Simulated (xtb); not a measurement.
Input for xtb:
```
$ xtb mol.xyz --gfn 0 --chrg -1 --alpb benzene --json

# file mol.xyz
3

C     -0.00000000    -0.00000000    -0.47996454
C      0.00000000     0.00000000     0.74605881
H     -0.00000000    -0.00000000    -1.59656562
```

Task: What does this run give for the HOMO-LUMO gap, partial charges in atom order, total energy?

Result: 
```yaml
HOMO-LUMO gap: 5.99 eV
partial_charges_in_atom_order: C1 -0.34, C2 -0.62, H3 -0.04
total_energy: -6.211790 Ha
```
